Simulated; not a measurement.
Results of a calculation; reference values are marked as such.
Charge is removed step by step from the 7p3/2 level of Lv, starting from [Rn] 5f14 6d10 7s2 7p(1/2: 2, 3/2: 2). Level of theory: Dirac Kohn-Sham, BLYP, spin-unpolarised, spherical densities, finite nucleus; Fermi nuclear charge, rms radius 6.12 fm (estimated from 0.836 A^(1/3) + 0.57 fm) (a radial shooting solver on a logarithmic mesh with Libxc functionals).

\begin{tabular}{lrrr}
removed (e) & E - E(0) (eV) & eigenvalue (eV) & E minus straight line (eV) \\ \hline
0 & 0.000 & -3.517 & 0.000 \\
0.25 & 1.061 & -4.983 & -0.581 \\
0.5 & 2.498 & -6.525 & -0.787 \\
0.75 & 4.329 & -8.133 & -0.598 \\
1 & 6.569 & -9.800 & 0.000 \\
\end{tabular}

Removing the whole electron costs 6.569 eV by Delta-SCF, against 3.517 eV from minus the eigenvalue at the starting occupation. Slater's transition state (half an electron removed) gives 6.525 eV. Integrating minus the eigenvalue over the occupation (Janak's theorem) gives 6.569 eV. The mean slope of the eigenvalue, de/dn, is 6.28 eV per electron.

Run times: 5 timed runs behind this took 0.28 to 0.29 s of wall time each (median 0.28 s), on one thread (processor not recorded).
